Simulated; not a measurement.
Reactions of `CC(O)[O][AlH2]`.

Calculated with an electronic-structure code (gas phase, PBE0-D4/def2-TZVP geometries, no zero-point term in ΔE). CCSD(T)/CBS adds triple-zeta CCSD(T) − MP2 to the extrapolated MP2 energy (def2 sets, frozen cores). This one scheme is used for every species, atoms too. DFT in def2-TZVPP. No spin–orbit coupling; open shells (•) take unrestricted orbitals. Spin–orbit coupling would lower the free atoms: a little for Al, C, O. Each species was taken in one conformer, which may not be the lowest. Close contacts that the SMILES don't draw, and that count in the energies: S···Al 2.51 Å in `CC[SiH]([AlH2])S`.

| reaction | MP2/CBS(def2) (kcal/mol) | B2PLYP (kcal/mol) | CCSD/CBS(def2) (kcal/mol) | r2SCAN-D4 (kcal/mol) | CCSD(T)/CBS(def2) (kcal/mol) |
| --- | --- | --- | --- | --- | --- |
| `CC(O)[O][AlH2]` + `CCN` → `CC[NH][AlH2]` + `CC(O)O` | 8.3 | 8.5 | 8.5 | 8.4 | 8.2 |
| `CC(O)[O][AlH2]` → `C[O][AlH][O]C` | -25.5 | -26.9 | -25.5 | -24.6 | -24.7 |
| `CC(O)[O][AlH2]` + CH₃NH₂ → `CNC(C)O` + `[OH][AlH2]` | -4.3 | -2.0 | -3.0 | -1.9 | -3.2 |
| `CC(O)[O][AlH2]` → `CO[CH2][AlH][OH]` | 7.7 | 7.6 | 8.2 | 7.9 | 8.0 |
| `CC(O)[O][AlH2]` + H₂S → `CC(O)S` + `[OH][AlH2]` | -1.0 | 1.9 | 1.3 | 2.4 | 0.9 |
| `CC(O)[O][AlH2]` + `CC[SiH2]S` → `CC[SiH]([AlH2])S` + `CC(O)O` | 31.2 | 31.7 | 31.0 | 27.2 | 29.5 |
| `CC(O)[O][AlH2]` → Al• + 2 C• + 7 H• + 2 O• | 1072.9 | 1040.9 | 1040.4 | 1054.9 | 1055.1 |
| `CC(O)[O][AlH2]` + `C#CCCl` → `[AlH2][CH2]Cl` + `C#COC(C)O` | 51.6 | 49.4 | 50.2 | 47.7 | 49.9 |
| `CC(O)[O][AlH2]` + CH₄ → `CC(C)[O][AlH2]` + H₂O | -2.5 | 1.1 | -1.4 | 1.6 | -1.4 |
| `CC(O)[O][AlH2]` + `F[SiH2]C[SiH3]` → `F[SiH2][CH2][AlH2]` + `CC(O)O[SiH3]` | 11.2 | 11.5 | 11.0 | 11.8 | 11.2 |

Largest T1 diagnostic: 0.018, for Al•.

Wall times of runs on species here (3 to 14 atoms): PBE0-D4/def2-TZVPP single point (22 runs), 0.2 to 6.5 s each; r2SCAN-D4/def2-TZVPP single point (22 runs), 0.45 to 9.5 s each; PBE0-D4/def2-TZVP relaxation (22 runs), 0.6 to 75 s each; CCSD(T)/def2-TZVPP single point (22 runs), 0.3 s to 19 min each; PBE0-D4/def2-TZVP vibrational analysis (18 runs), 0.8 s to 6.3 min each. They ran on 2 to 4 threads of various AMD EPYC, Arm Neoverse and Intel Xeon processors (where recorded). Some hosts were shared with other jobs. The program was a development build.
